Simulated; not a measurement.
C₁₄H₂₀⁻, a nanocrystal cut from cubic diamond. Charge -1, multiplicity 2. Geometry PBE-D4/def2-SVP, that of the neutral singlet; atoms count from 1.

```csv
atom,x (Å),y (Å),z (Å)
C1,1.323,-1.732,0.790
C2,-2.224,0.531,-0.450
C3,-0.328,-1.032,-1.004
C4,-0.596,-0.166,1.340
C5,1.795,0.680,1.299
C6,0.145,1.383,-0.494
C7,2.063,-0.184,-1.042
C8,-2.063,0.184,1.042
C9,-0.145,-1.384,0.494
C10,2.224,-0.531,0.450
C11,-1.795,-0.680,-1.299
C12,-1.323,1.732,-0.790
C13,0.596,0.166,-1.340
C14,0.328,1.031,1.004
H15,1.628,-2.621,0.197
H16,1.438,-2.006,1.862
H17,-3.285,0.784,-0.664
H18,-0.022,-1.907,-1.619
H19,-0.483,-0.416,2.419
H20,1.920,0.453,2.380
H21,2.446,1.553,1.077
H22,0.793,2.254,-0.741
H23,2.383,-1.043,-1.671
H24,2.718,0.673,-1.309
H25,-2.719,-0.672,1.309
H26,-2.382,1.043,1.671
H27,-0.793,-2.254,0.742
H28,3.285,-0.784,0.664
H29,-2.446,-1.553,-1.077
H30,-1.920,-0.453,-2.380
H31,-1.438,2.005,-1.862
H32,-1.628,2.621,-0.197
H33,0.483,0.416,-2.419
H34,0.022,1.907,1.619
```

Single mean-field runs in def2-TZVP are fitted with def2-universal-jkfit. The highest occupied level of the charge -1 doublet lies above zero (up to 2.97 eV). By energy differences it is unbound by 1.78 eV (vertical, against the charge 0 singlet, at PBE0-D4/def2-TZVP) and held by the finite basis.

Question: Estimate the Mulliken populations of the heavy atoms from the PBE0/def2-TZVP orbitals of the program.

Answer: 
```tsv
atom	charge (e)	spin (α − β)
C1	-0.02	-0.19
C2	0.05	-0.01
C3	0.05	-0.07
C4	0.05	-0.07
C5	-0.02	-0.19
C6	0.05	-0.07
C7	-0.02	-0.19
C8	-0.02	-0.19
C9	0.05	-0.07
C10	0.05	-0.01
C11	-0.02	-0.19
C12	-0.02	-0.19
C13	0.05	-0.07
C14	0.05	-0.07
```
Mulliken values depend strongly on the basis.

Question: Where does the spin sit?

Answer: Summed by element: C -1.60, H 2.60, of 1 unpaired in all. Largest on single atoms: C11 -0.19, C7 -0.19, C5 -0.19.

Question: And the Mayer bond orders between heavy atoms (over 0.3)?

Answer: C1–C9 1.05 (1.54 Å); C1–C10 1.07 (1.54 Å); C2–C8 1.07 (1.54 Å); C2–C11 1.07 (1.54 Å); C2–C12 1.07 (1.54 Å); C3–C9 1.05 (1.55 Å); C3–C11 1.05 (1.54 Å); C3–C13 1.05 (1.55 Å); C4–C8 1.05 (1.54 Å); C4–C9 1.05 (1.55 Å); C4–C14 1.05 (1.55 Å); C5–C10 1.07 (1.54 Å); C5–C14 1.05 (1.54 Å); C6–C12 1.05 (1.54 Å); C6–C13 1.05 (1.55 Å); C6–C14 1.05 (1.55 Å); C7–C10 1.07 (1.54 Å); C7–C13 1.05 (1.54 Å).
